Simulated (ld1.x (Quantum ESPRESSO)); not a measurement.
An odd input for ld1.x (Quantum ESPRESSO) 7.5 (Np)

Command:

```bash
ld1.x < Np.in > Np.out
```

Input:

```
&input
   title='Np', zed=93., rel=2, dft='PBE', iswitch=3,
   config='[Rn] 5f4 6d1 7s1 7p1', rel_dist='average',
   nld=7, rlderiv=4.10, eminld=-6.0, emaxld=5.0, deld=0.02
 /
 &inputp
   pseudotype=3, tm=.true., lloc=-2, rcloc=3.45,
   nlcc=.true., rcore=1.95,
   file_pseudopw='Np.UPF', file_wfcaegen='ae.wfc', file_wfcncgen='nc.wfc', file_beta='beta', file_chi='chi', file_wfcusgen='us.wfc'
 /
8
6S  1  0   2.00   0.00  1.80  2.20  0.0
7S  2  0   1.00   0.00  1.80  2.20  0.0
6P  2  1   6.00   0.30  2.30  2.70  0.0
7P  3  1   1.00   0.00  2.30  2.70  0.0
6D  3  2   1.00   0.00  3.15  3.80  0.0
6D  3  2   0.00   2.95  3.15  3.80  0.0
5F  4  3   4.00   0.00  1.55  2.00  0.0
5F  4  3   0.00  -0.05  1.55  2.00  0.0
 &test
   configts(1)='5f4 6s2 6p6 6d1 7s1 7p1'
 /
```

Output:

```
Program LD1 v.7.5

 %%%%%%%%%%%%%%%%%%%%%%%%%%%%%%%%%%%%%%%%%%%%%%%%%%%%%%%%%%%%%%%%%%%%%%%%%%%%%%
     Error in routine ld1_readin (1):
     unbound states must be empty
 %%%%%%%%%%%%%%%%%%%%%%%%%%%%%%%%%%%%%%%%%%%%%%%%%%%%%%%%%%%%%%%%%%%%%%%%%%%%%%

     stopping ...
```

Question: This input was made by a single change from one that runs to its end. What was changed?

Answer: The change: an energy typed for the occupied state 6P. The program refuses the input: "ld1_readin: unbound states must be empty".
